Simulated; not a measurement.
`B[Si](C)(C)S` → `BC` + `C[Si]S` at 400 K and 1 bar (silylene formation by 1,1-elimination).

Calculated with an electronic-structure code (gas phase, PBE0-D4/def2-TZVP geometries, no zero-point term in ΔE). CBS: MP2 limit from def2 TZ/QZ plus the TZ coupled-cluster correction, frozen cores. This one scheme is used for every species. One conformer a species, not always the lowest. Close contacts that the SMILES don't draw, and that count in the energies: S···B 2.08 Å in `B[Si](C)(C)S`.

```
       species  CCSD(T)/CBS energy (Eh)  H − E (kJ/mol)  S (J/(mol·K))
`B[Si](C)(C)S`               -793.20065           318.3          414.4
          `BC`                -65.83255           164.9          265.6
      `C[Si]S`               -727.30578           144.8          328.3
```

H − E and S are ideal-gas, rigid-rotor, harmonic terms from PBE0-D4/def2-TZVP, for one conformer and one mirror image of each species. 1 Eh = 2625.50 kJ/mol, R = 8.31446 J/(mol·K).

**Question.** By hand: ΔE, ΔH, ΔS and ΔG.

**Answer.** ΔE = (-65.83255) + (-727.30578) − (-793.20065) = 0.06232 Eh = 163.6 kJ/mol. Δ(H − E) = 164.9 + 144.8 − 318.3 = -8.6, so ΔH = 155.0 kJ/mol. ΔS = 265.6 + 328.3 − 414.4 = 179.5 J/(mol·K). ΔG = 155.0 − 400 × (179.5)/1000 = 83.2 kJ/mol.

**Question.** By hand: the equilibrium constant, and the temperature at which ΔG would vanish if ΔH and ΔS stayed fixed.

**Answer.** log₁₀ K = −ΔG/(RT ln 10) = -10.9. ΔG = 0 at ΔH/ΔS = 864 K.

The number of gas molecules changes by +1, which sets the sign of ΔS. A doubt of 5 kJ/mol in ΔE shifts log₁₀ K by 0.7 here. Other conformers and mirror images would add mixing entropy, several J/(mol·K) or more a flexible species. These are equilibria of isolated gas molecules and say nothing of rates. Largest T1 diagnostic: 0.014 (customary marks: 0.02 for closed shells, 0.045 for open ones).

Wall-clock times of runs on species here (7 to 14 atoms): PBE0-D4/def2-TZVP relaxation (3 runs), 12 to 40 s each; PBE0-D4/def2-TZVP vibrational analysis (3 runs), 38 s to 4.5 min each. They ran on 2 to 4 threads of Arm Neoverse V1 (where recorded). Some hosts were shared, and the program was a development build.
